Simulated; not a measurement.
C₂H₈Al₂Cl₄N₂⁻, that is (Cl2Al-mu-NHMe)2 with one electron more. Total charge -1; doublet. Geometry PBE-D4/def2-SVP, that of the neutral singlet; atoms count from 1.

```xyz
18

Al   -1.1926   -0.1827   -0.8106
Cl   -3.2992   -0.2325   -0.5184
Cl   -0.3600   -0.4543   -2.7459
N    -0.4243    1.3889    0.0716
C     0.3292    2.3860   -0.7334
Al    0.5392    0.2360    1.3290
Cl   -0.2065    0.5153    3.3016
Cl    2.6285    0.2685    0.9462
N    -0.3014   -1.3298    0.5041
C     0.5485   -2.4566    0.0367
H    -1.1766    1.8757    0.5852
H    -0.3299    2.8858   -1.4711
H     0.7900    3.1581   -0.0855
H     1.1391    1.8770   -1.2880
H    -1.0149   -1.6982    1.1535
H     1.3184   -2.0747   -0.6590
H     1.0660   -2.9467    0.8853
H    -0.0534   -3.2159   -0.5013
```

The highest occupied level of the charge -1 doublet lies above zero (up to 2.15 eV). By energy differences it is unbound by 0.89 eV (vertical, to the charge 0 singlet, at PBE0-D4/def2-TZVP) and held by the finite basis.

Problem. Estimate the Mulliken populations from the PBE0/def2-TZVP orbitals of the program.

Solution. 
```csv
atom,charge (e),spin (α − β)
Al1,0.28,0.28
Cl2,-0.32,-0.02
Cl3,-0.34,0.00
N4,-0.23,-0.02
C5,-0.08,-0.23
Al6,0.28,0.28
Cl7,-0.32,-0.02
Cl8,-0.34,0.00
N9,-0.23,-0.02
C10,-0.08,-0.23
H11,0.06,0.19
H12,0.03,0.11
H13,0.03,0.11
H14,0.06,0.09
H15,0.06,0.19
H16,0.07,0.09
H17,0.03,0.10
H18,0.03,0.10
```
Mulliken values and Mayer orders depend strongly on the basis.

Problem. Where does the spin sit?

Solution. Summed by element: Al 0.56, Cl -0.04, N -0.04, C -0.46, H 0.97, of 1 unpaired in all. Largest on single atoms: Al1 0.28, Al6 0.28, C5 -0.23.

Problem. And the Mayer bond orders between bonded heavy atoms (over 0.3)?

Solution. Al1–Cl2 1.06 (2.13 Å); Al1–Cl3 1.01 (2.12 Å); Al1–N4 0.74 (1.96 Å); Al1–N9 0.74 (1.96 Å); N4–C5 1.01 (1.49 Å); N4–Al6 0.74 (1.96 Å); Al6–Cl7 1.06 (2.13 Å); Al6–Cl8 1.01 (2.12 Å); Al6–N9 0.74 (1.96 Å); N9–C10 1.01 (1.49 Å).
